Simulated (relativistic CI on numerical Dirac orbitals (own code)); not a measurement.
# Radial parameters of Fm⁶⁴⁺

Calculated at this level of theory: Dirac-Coulomb-Breit CI, orbitals from a KLI potential per configuration, model QED (radiative potential, 1s self-energy scaled to tabulated hydrogen-like ionisation energies), unscaled Slater integrals (own radial code, finite nucleus).

Slater integrals F^k, G^k are unscaled and averaged over j, outside the closed core [Ar] 3d10; ζ comes from projecting the Hamiltonian with its Breit term on Σ l·s of the shell.

- 4s2 4p5 4d: ζ(4p) = 2.5834e+06, F^2(4p,4d) = 367740, G^1(4p,4d) = 449380, G^3(4p,4d) = 288770, ζ(4d) = 302150 cm⁻¹; <r>(4p) = 0.2686, <r^2>(4p) = 0.08219, <r>(4d) = 0.2682, <r^2>(4d) = 0.08243 (bohr units).
- 4s2 4p5 4f: ζ(4p) = 2.5784e+06, F^2(4p,4f) = 377910, G^2(4p,4f) = 279650, G^4(4p,4f) = 210200, ζ(4f) = 65976 cm⁻¹; <r>(4p) = 0.2687, <r^2>(4p) = 0.08227, <r>(4f) = 0.244, <r^2>(4f) = 0.06694 (bohr units).
- 4s 4p6 4d: G^2(4s,4d) = 366800, ζ(4d) = 303140 cm⁻¹; <r>(4s) = 0.2558, <r^2>(4s) = 0.07392, <r>(4d) = 0.2682, <r^2>(4d) = 0.08244 (bohr units).

Averages of the first 10 configurations, taken without configuration mixing, which lowers the lowest level and can move excited configurations by several eV; other configurations of the list can lie among them:

```json
{"Configuration": "4s2 4p6", "Parity": "even", "States": "1", "Average energy above the lowest level (eV)": "0.3"}
{"Configuration": "4s2 4p5 4d", "Parity": "odd", "States": "60", "Average energy above the lowest level (eV)": "474.7"}
{"Configuration": "4s2 4p5 4f", "Parity": "even", "States": "84", "Average energy above the lowest level (eV)": "827.9"}
{"Configuration": "4s 4p6 4d", "Parity": "even", "States": "20", "Average energy above the lowest level (eV)": "993.5"}
{"Configuration": "4s 4p6 4f", "Parity": "odd", "States": "28", "Average energy above the lowest level (eV)": "1346.9"}
{"Configuration": "4s2 4p5 5s", "Parity": "odd", "States": "12", "Average energy above the lowest level (eV)": "1675.2"}
{"Configuration": "4p6 4d 4f", "Parity": "odd", "States": "140", "Average energy above the lowest level (eV)": "2344.0"}
{"Configuration": "4p6 4d2", "Parity": "even", "States": "45", "Average energy above the lowest level (eV)": "1994.0"}
{"Configuration": "4p5 4d3", "Parity": "odd", "States": "720", "Average energy above the lowest level (eV)": "2463.8"}
{"Configuration": "4p5 4d2 4f", "Parity": "even", "States": "3780", "Average energy above the lowest level (eV)": "2810.1"}
```

Timing: the run behind this took 2.1 s of wall time on one thread of Arm Neoverse N1. The host was shared with other jobs, which can slow a run.
